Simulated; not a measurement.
The numbers below are computed, except where a source is named.
Species: Pr+. Configuration: [Xe] 4f3 6s1.

Code: a radial shooting solver on a logarithmic mesh with Libxc functionals. Model: scalar-relativistic Kohn-Sham, PBE, spin-unpolarised, spherical densities, finite nucleus; Fermi nuclear charge, rms radius 4.8919 fm.

Energy parts (eV):
total: -251342.12
kinetic: 266919.14
electron-nucleus: -609429.58
Hartree: 97035.53
exchange-correlation: -5867.22

Orbitals (lengths in bohr, moments of r in powers of bohr; r(max) is where P^2 peaks; r(90%) holds 90 % of the orbital's charge):
orbital  occ.  eigenvalue (eV)   r(max)  r(90%)      <r>
1s          2        -41818.07  0.01541  0.0435  0.02410
2s          2        -6732.509  0.08725   0.159   0.1031
2p          6        -6024.996  0.07028   0.147  0.09055
3s          2        -1456.989   0.2491   0.400   0.2723
3p          6        -1232.860   0.2439   0.405   0.2704
3d         10        -918.1454   0.2005   0.387   0.2475
4s          2        -294.2169   0.5790   0.894   0.6225
4p          6        -221.0007   0.6044   0.959   0.6594
4d         10        -116.2799   0.6356    1.09   0.7274
4f          3          -7.0304   0.6922    2.10    1.175
5s          2         -44.8798    1.353    2.17    1.508
5p          6         -27.3197    1.535    2.58    1.762
6s          1          -8.0808    3.606    5.90    4.081

The highest occupied level is 4f at -7.030 eV. The electron density at the nucleus is 4.336e+05 e/bohr^3 (large components only).

Timing: the run behind this took 0.14 s of wall time on one thread (processor not recorded).
